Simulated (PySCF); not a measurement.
Cost against size for one kind of job: PBE0-D3(BJ)/def2-SVP geometry optimisation, gas phase in PySCF; work: geometry optimisation from a GFN2-xTB start shaken at random. Hardware: one thread of an Arm Neoverse V2, on a shared host. Other jobs ran on the host; a repeat could differ by tens of per cent or more. Peak memory is the resident size of the whole Python process, interpreter and libraries included.

| species (SMILES) | atoms | electrons | basis functions | SCF cycles | gradient evaluations | wall time | peak memory |
| --- | --- | --- | --- | --- | --- | --- | --- |
| [F][Al]([Br])[Br] | 4 | 92 | 96 | 30 | 5 | ? | ? |
| C[C@H]1C=CC1(F)F | 13 | 54 | 128 | 72 | 11 | 68 s | 0.51 GiB |
| C=C=CC(C)(F)F | 13 | 54 | 128 | 50 | 7 | 39 s | 0.49 GiB |
| C=C=CCC(F)F | 13 | 54 | 128 | 41 | 6 | 39 s | 0.49 GiB |
| C=C[C@H](F)C(=C)F | 13 | 54 | 128 | 70 | 10 | ? | ? |
| FC[C@H](F)C1C=C1 | 13 | 54 | 128 | 53 | 8 | 46 s | 0.54 GiB |
| COC/P=C(\C)F | 15 | 64 | 142 | 69 | 10 | ? | ? |
| C[PH+](C1CC1)C1CC1 | 22 | 70 | 186 | 46 | 7 | 1.8 min | 0.76 GiB |

Estimate the withheld figures.

`[F][Al]([Br])[Br]`: 20 s, 0.40 GiB; `C=C[C@H](F)C(=C)F`: 57 s, 0.50 GiB; `COC/P=C(\C)F`: 66 s, 0.62 GiB.

With all rows, how does the wall time grow with the number of basis functions N?

A straight line through log(time) against log(N) has slope 2.5 between N = 96 and 186, and the rows scatter about it by a factor of about 1.2 (standard error of the fit). This is a fit to these rows, whose iteration counts differ, not the method's formal scaling.

Which species took longest, and how many times the shortest run?

`C[PH+](C1CC1)C1CC1`, at 1.8 min: about 5.4 times the shortest (20 s).
